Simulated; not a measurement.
Reactions of CH₄ClFGe (`F[CH2][GeH2][Cl]`).

Program: an electronic-structure code. Geometries: PBE0-D4/def2-TZVP. ΔE: electronic, gas phase. CCSD(T)/CBS is the MP2 limit (def2-TZVPP, def2-QZVPP) plus CCSD(T) − MP2 in def2-TZVPP, frozen cores. This one scheme is used for every species. For Br, Ge outer-core shells are correlated without core-valence functions, which leaves a few kJ/mol of doubt a bond. Scalar relativity is left out up to krypton. Each species was taken in one conformer, which may not be the lowest.

Problem. Order these by ΔE at CCSD(T)/CBS, lowest first. (An estimate is asked.)
A. `F[CH2][GeH2][Cl]` + `OB[SiH3]` → `FCOB[SiH3]` + `[Cl][GeH3]`
B. `F[CH2][GeH2][Cl]` + `CN[SiH2]Cl` → `C[N]([SiH2]Cl)[GeH2][Cl]` + fluoromethane
C. `F[CH2][GeH2][Cl]` + HBr → `[Cl][GeH2][Br]` + fluoromethane
D. `F[CH2][GeH2][Cl]` + GeH₄ → `F[CH2][GeH2][GeH3]` + HCl
E. `F[CH2][GeH2][Cl]` + `FBS` → `FBSCF` + `[Cl][GeH3]`
F. `F[CH2][GeH2][Cl]` + SiH₄ → `[SiH3][GeH2][Cl]` + fluoromethane
G. `F[CH2][GeH2][Cl]` + `C=O` → `O=[CH][GeH2][Cl]` + fluoromethane

Solution. C (-107.0 kJ/mol), B (-53.4 kJ/mol), F (-45.0 kJ/mol), G (-6.5 kJ/mol), E (+18.1 kJ/mol), A (+29.1 kJ/mol), D (+38.4 kJ/mol).

Largest T1 diagnostic: 0.015, for `C=O`.

Wall-clock times of runs on species here: PBE0-D4/def2-TZVP relaxation (18 runs), 0.65 to 80 s each. They ran on 2 to 4 threads of various AMD EPYC and Arm Neoverse processors (where recorded), plus one NVIDIA H100 GPU for 2 of the runs. Some shared hosts and GPUs; development build.
